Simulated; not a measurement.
Reactions of C2H6S2Si, SMILES `[SiH3]SCC=S`.

Gas-phase electronic energies from the program, PBE0-D4/def2-TZVP geometries. CCSD(T)/CBS is the MP2 limit (def2-TZVPP, def2-QZVPP) plus CCSD(T) − MP2 in def2-TZVPP, frozen cores. This one scheme is used for every species. One conformer a species, not always the lowest.

**Question.** Order these by ΔE at CCSD(T)/CBS, lowest first. (Best estimate.)
A. `[SiH3]SCC=S` + CH₃OH → `COCC=S` + `[SiH3]S`
B. `[SiH3]SCC=S` + `C[SiH2]N` → `C[SiH2]NC=S` + `CS[SiH3]`
C. `[SiH3]SCC=S` + CH₃NH₂ → `CNCC=S` + `[SiH3]S`
D. `[SiH3]SCC=S` + H₂ → `CS[SiH3]` + `C=S`
E. `[SiH3]SCC=S` + H₂O → `OCS[SiH3]` + `C=S`

**Answer.** B (-46.3 kJ/mol), D (-29.6 kJ/mol), C (+16.0 kJ/mol), A (+30.6 kJ/mol), E (+77.9 kJ/mol).

Largest T1 diagnostic: 0.016, for `C=S`.

Wall times of runs on species here: PBE0-D4/def2-TZVP vibrational analysis (11 runs), 0.15 s to 4 min each. They ran on 2 to 4 threads of Arm Neoverse V1 or Arm Neoverse V2 (where recorded). Some shared hosts; development build.
